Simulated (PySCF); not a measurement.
`O=C1CC(Cl)CC1=O`, C$_{5}$H$_{5}$ClO$_{2}$

Molfile (atoms numbered from 1):
```
C5H5ClO2
     RDKit          3D

 13 13  0  0  0  0  0  0  0  0999 V2000
   -0.1633    2.5957   -0.2743 O   0  0  0  0  0  0  0  0  0  0  0  0
   -0.0411    1.4181   -0.1009 C   0  0  0  0  0  0  0  0  0  0  0  0
   -1.0591    0.4615    0.4776 C   0  0  0  0  0  0  0  0  0  0  0  0
   -0.5906   -0.9299    0.0620 C   0  0  0  0  0  0  0  0  0  0  0  0
   -1.2444   -1.3128   -1.5701 Cl  0  0  0  0  0  0  0  0  0  0  0  0
    0.9303   -0.8350   -0.0155 C   0  0  0  0  0  0  0  0  0  0  0  0
    1.2250    0.5938   -0.4125 C   0  0  0  0  0  0  0  0  0  0  0  0
    2.2435    1.0299   -0.8644 O   0  0  0  0  0  0  0  0  0  0  0  0
   -2.0673    0.6974    0.1395 H   0  0  0  0  0  0  0  0  0  0  0  0
   -1.0384    0.5606    1.5663 H   0  0  0  0  0  0  0  0  0  0  0  0
   -0.9445   -1.7231    0.7204 H   0  0  0  0  0  0  0  0  0  0  0  0
    1.3729   -1.0118    0.9685 H   0  0  0  0  0  0  0  0  0  0  0  0
    1.3727   -1.5438   -0.7143 H   0  0  0  0  0  0  0  0  0  0  0  0
  1  2  2  0
  2  3  1  0
  3  4  1  0
  4  5  1  0
  4  6  1  0
  6  7  1  0
  7  8  2  0
  7  2  1  0
  3  9  1  0
  3 10  1  0
  4 11  1  0
  6 12  1  0
  6 13  1  0
M  END
```

Computed, not measured: GIAO BHandHLYP/pcSseg-1 magnetisability, rotational g tensor and spin-rotation constants, non-relativistic, gas phase (PySCF 2.14.0). Geometry: GFN2-xTB.

Question: What are the magnetisability and the molar susceptibility?

Answer: Isotropic -1017 × 10⁻³⁰ J/T², or -61.3 × 10⁻⁶ cm³/mol; principal values -1377, -868, -808 × 10⁻³⁰ J/T², anisotropy 542 × 10⁻³⁰ J/T² (root of half the summed squared differences of the principal values). The susceptibility is in cgs units.

Question: Split it along the inertial axes a, b, c into diamagnetic and paramagnetic parts about the centre of mass, with the quadrupole moment.

Answer: 
```csv
axis,χ (10⁻⁶ cm³/mol),diamagnetic (10⁻⁶ cm³/mol),paramagnetic (10⁻⁶ cm³/mol),summed x² of all electrons (Å²),quadrupole Θ (D Å)
a,-62.8,-538.0,475.2,170.5,-12.26
b,-48.6,-905.9,857.2,83.8,+1.67
c,-72.4,-1079.2,1006.8,43.0,+10.59
```
Anisotropies 2χaa − χbb − χcc = -4.6 and 2χbb − χaa − χcc = +37.9 × 10⁻⁶ cm³/mol. Θ is traceless in Buckingham's convention.

Question: And the rotational g tensor?

Answer: 
| axis | rotational constant (GHz) | g | nuclear part | electronic part |
| --- | --- | --- | --- | --- |
| a | 2.6978 | -0.0380 | 0.5642 | -0.6022 |
| b | 1.3645 | -0.0336 | 0.5159 | -0.5495 |
| c | 1.1330 | -0.0180 | 0.5179 | -0.5359 |

Asymmetric top; isotopes 12C, 35Cl, 1H, 16O; no vibrational averaging.

Timing: the PySCF run behind this (13 atoms in its input) took 39 s (wall time) on one thread of Intel Xeon Platinum 8259CL, with a peak memory of 0.77 GiB. The host was shared with other jobs.
